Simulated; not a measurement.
The numbers below are computed, except where a source is named.
Ac3+, configuration [Rn]. Code: a radial shooting solver on a logarithmic mesh with Libxc functionals. Model: scalar-relativistic Kohn-Sham, PW91, spin-polarised, spherical densities, finite nucleus; Fermi nuclear charge, rms radius 5.6697 fm.

Unscreened Slater integrals over Kohn-Sham orbitals (eV). They are taken over the spin-up orbitals. Empty in this configuration: 5f.

F0(6p,6p): 12.736
F2(6p,6p): 7.0063
F0(6p,6s): 13.820
G1(6p,6s): 8.7238
F0(6p,5d): 15.473
F2(6p,5d): 5.2301
G1(6p,5d): 1.6422
G3(6p,5d): 1.5423
F0(6p,5p): 15.836
F2(6p,5p): 4.4238
G0(6p,5p): 0.76526
G2(6p,5p): 1.0540
F0(6p,5f): 13.409
F2(6p,5f): 6.5009
G2(6p,5f): 5.1123
G4(6p,5f): 3.6491
F0(6s,6s): 15.398
F0(6s,5d): 18.094
G2(6s,5d): 3.2736
F0(6s,5p): 18.660
G1(6s,5p): 1.6158
F0(6s,5f): 14.953
G3(6s,5f): 5.2745
F0(5d,5d): 25.494
F2(5d,5d): 13.522
F4(5d,5d): 9.1830
F0(5d,5p): 27.561
F2(5d,5p): 14.358
G1(5d,5p): 17.833
G3(5d,5p): 11.227
F0(5d,5f): 18.054
F2(5d,5f): 7.8194
F4(5d,5f): 4.8214
G1(5d,5f): 8.6981
G3(5d,5f): 5.3123
G5(5d,5f): 3.7651
F0(5p,5p): 30.367
F2(5p,5p): 16.411
F0(5p,5f): 18.722
F2(5p,5f): 7.1142
G2(5p,5f): 5.0496
G4(5p,5f): 3.4197
F0(5f,5f): 14.651
F2(5f,5f): 7.1442
F4(5f,5f): 4.5834
F6(5f,5f): 3.3322

Run time: the calculation behind this needed 0.34 s of wall time on one thread (processor not recorded).
